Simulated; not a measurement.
Values are calculated unless marked as measured or tabulated.
Q: Species: At I. Configuration: [Xe] 4f13.5 5d9.5 6s2 6p6 (fractional occupations, a model configuration). Code: a radial shooting solver on a logarithmic mesh with Libxc functionals. Model: scalar-relativistic Kohn-Sham, PBE, spin-polarised, spherical densities, finite nucleus; open shells are filled with parallel spins first (spin-orbit coupling, left out, can overturn this in heavy ions); Fermi nuclear charge, rms radius 5.5391 fm. Some entries of the table are withheld. Estimate them.

orbital  occ.  eigenvalue (hartree)  <r> (bohr)  r(max) (bohr)
1s up       1             -3523.226     0.01529       0.009303
1s down     1             -3523.226     0.01529       0.009303
2s up       1             -639.2723     0.06432        0.05433
2s down     1             -639.2690     0.06432        0.05433
2p up       3             -544.0228     0.05883        0.04556
2p down     3             -544.0200     0.05883        0.04556
3s up       1             -156.4661      0.1659         0.1533
3s down     1             -156.4479      0.1659         0.1533
3p up       3             -129.4279      0.1685         0.1542
3p down     3             -129.4089      0.1685         0.1542
3d up       5             -103.0464      0.1528         0.1257
3d down     5             -103.0308      0.1528         0.1257
4s up       1             -37.26008      0.3629         0.3433
4s down     1             -37.23045      0.3629         0.3433
4p up       3             -28.38371      0.3877         0.3633
4p down     3             -28.35567      0.3877         0.3633
4d up       5             -18.48874      0.4051         0.3679
4d down     5             -18.46101      0.4052         0.3679
4f up       7              -7.67778      0.4145         0.3264
4f down   6.5              -7.64815      0.4147         0.3265
5s up       1              -7.16906      0.7829         0.7328
5s down     1              -7.14775      0.7830         0.7328
5p up       3              -4.57522         (1)         0.8140
5p down     3              -4.55445         (2)         0.8140
5d up       5              -1.67251       1.093         0.9502
5d down   4.5              -1.65409       1.095         0.9506
6s up       1              -0.78772       1.891          1.673
6s down     1              -0.78142       1.896          1.677
6p up       3              -0.28307         (3)          2.087
6p down     3              -0.28059         (4)          2.093

A: 
(1) 5p up <r> (bohr): 0.8848
(2) 5p down <r> (bohr): 0.8851
(3) 6p up <r> (bohr): 2.500
(4) 6p down <r> (bohr): 2.509

Run time: the run behind this took 0.25 s of wall time on one thread (processor not recorded).
